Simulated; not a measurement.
Species: Mg IV. Configuration: [He] 2s2 2p5. Method: scalar-relativistic Kohn-Sham, r2SCAN, spin-unpolarised, spherical densities, finite nucleus; meta-GGA in the generalised Kohn-Sham scheme; Fermi nuclear charge, rms radius 3.057 fm; computed with a radial shooting solver on a logarithmic mesh with Libxc functionals.

Unscreened Slater integrals over Kohn-Sham orbitals (hartree).

\begin{tabular}{lr}
integral & value \\ \hline
F0(2p,2p) & 1.4352 \\
F2(2p,2p) & 0.65872 \\
F0(2p,2s) & 1.3859 \\
G1(2p,2s) & 0.83275 \\
F0(2p,1s) & 2.0255 \\
G1(2p,1s) & 0.26331 \\
F0(2s,2s) & 1.3547 \\
F0(2s,1s) & 1.9162 \\
G0(2s,1s) & 0.15276 \\
F0(1s,1s) & 7.2156 \\
\end{tabular}

Derived for the open shells (J is the average intra-shell exchange parameter used in DFT+U). 2p: J = F2/5 = 0.1317 hartree.

Run time: the run behind this needed 0.04 s on one thread (processor not recorded).
